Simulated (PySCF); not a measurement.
Isomers of C5H5ClO. Theory: TDDFT CAM-B3LYP/def2-SVPD, vertical, gas phase, core orbitals frozen in the response (PySCF). Geometries: GFN2-xTB; one conformer of each isolated species. Triplets are in the Tamm–Dancoff approximation.

A. `C=CC(=C)C(=O)Cl`
B. `ClC1=COC=CC1`
C. `C=C1C=C(Cl)OC1`
D. `C#C[C@@H](Cl)CC=O`

Lowest singlet levels (six at most, fewer where fewer were computed) with oscillator strengths:

1. 241 nm (f 0.043); 215 nm (f 0.001); 195 nm (f 0.001); 182 nm (f 0.031); 181 nm (f 0.007); 175 nm (f 0.008); T1 3.73 eV
2. 282 nm (f 0.000); 204 nm (f 0.000); 192 nm (f 0.038); 184 nm (f 0.003); 181 nm (f 0.003); 177 nm (f 0.004); T1 3.80 eV
3. 280 nm (f 0.000); 261 nm (f 0.130); 213 nm (f 0.000); 200 nm (f 0.033); 190 nm (f 0.366); 183 nm (f 0.000); T1 2.93 eV
4. 246 nm (f 0.468); 212 nm (f 0.000); 205 nm (f 0.000); 192 nm (f 0.008); 187 nm (f 0.005); 185 nm (f 0.002); T1 2.95 eV

Question: Match each spectrum to its molecule.

Answer: 1 = B, 2 = D, 3 = A, 4 = C.
- A: S1 at 4.42 eV, HOMO-1→LUMO (88%); Löwdin shares by element: HOMO carbon 85% or more; LUMO carbon 62% or more, oxygen 17% (atoms not listed hold the other 21%); HOMO -8.78 and LUMO -1.37 eV; point group Cs, 3 of its 6 listed states under f = 0.0005.
- B: S1 at 5.15 eV, HOMO→LUMO (98%); Löwdin shares by element: HOMO carbon 44% or more, oxygen 22% (atoms not listed hold the other 34%); LUMO carbon 69% or more (atoms not listed hold the other 31%); HOMO -7.69 and LUMO 0.82 eV; point group Cs.
- C: S1 at 5.04 eV, HOMO→LUMO (97%); Löwdin shares by element: HOMO carbon 71% or more (atoms not listed hold the other 29%); LUMO carbon 69% or more (atoms not listed hold the other 31%); HOMO -7.36 and LUMO 0.26 eV; point group Cs, 2 of its 6 listed states under f = 0.0005.
- D: S1 at 4.40 eV, HOMO→LUMO (81%), HOMO-2→LUMO (10%); Löwdin shares by element: HOMO oxygen 44%, carbon 23% or more, chlorine 10% (atoms not listed hold the other 22%); LUMO carbon 49% or more, oxygen 34%, hydrogen 6% or more; HOMO -9.34 and LUMO 0.06 eV.
B and C have S1 within 0.12 eV of each other; their strongest listed levels stand at 5.15 eV (f 0.043) and 5.04 eV (f 0.468).
A and D have S1 within 0.02 eV of each other; their strongest listed levels stand at 6.53 eV (f 0.366) and 6.45 eV (f 0.038).

Time and hardware: 4 timed runs behind this (TDDFT CAM-B3LYP/def2-SVPD; inputs of 12 atoms) took 27 to 70 s of wall time each, on one thread of various Arm Neoverse and Intel Xeon processors (where recorded). Some hosts were shared with other jobs, which can slow a run.
